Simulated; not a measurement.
Input file:

```yaml
crystal:
  periodic: [false, false, false]
  atoms:
    - { symbol: Al, position_ang: [-0.892, -0.1394, 0.2473] }
    - { symbol: "N", position_ang: [1.0485, -0.8663, 1.0865] }
    - { symbol: O, position_ang: [-1.6452, -1.3444, -0.5713] }
    - { symbol: O, position_ang: [-1.5555, 1.0658, 1.1368] }
    - { symbol: H, position_ang: [0.9466, -0.072, 0.0034] }
    - { symbol: C, position_ang: [0.7266, 0.7806, -1.0868] }
    - { symbol: H, position_ang: [1.506, -0.4813, 1.8986] }
    - { symbol: H, position_ang: [1.3907, -1.8031, 0.9275] }
    - { symbol: H, position_ang: [-2.1312, -1.9688, -1.0846] }
    - { symbol: H, position_ang: [-1.9295, 1.7622, 1.6502] }
    - { symbol: H, position_ang: [-0.0942, 1.2604, -1.6316] }
    - { symbol: H, position_ang: [1.2721, 0.2092, -1.8341] }
    - { symbol: H, position_ang: [1.357, 1.5972, -0.7419] }
basis:
  gaussian: { orbitals: def2-SVP }
hamiltonian:
  xc: hf
relax:
  f_tol: 0.15
  max_steps: 25
  restrain:
    - { distance: [0, 5], at: 3.27, k: 30.0 }
    - { distance: [4, 1], at: 2.32, k: 30.0 }
    - { distance: [0, 1], at: 1.92, k: 30.0 }
    - { distance: [4, 5], at: 1.07, k: 30.0 }
```

Launched with:

```bash
$ dft run input.yaml --threads 2 --pin off --max-ram 3072MiB --backend cpu --events-out ev --progress --plain --runs-dir out
```

Hardware: 2 threads of AMD EPYC 9R45 (Zen 5) (shared host).

Question: Roughly how long does this run take, and how much memory?

Answer: 9.1 s, with a peak of 0.25 GiB, for 11 ionic steps.
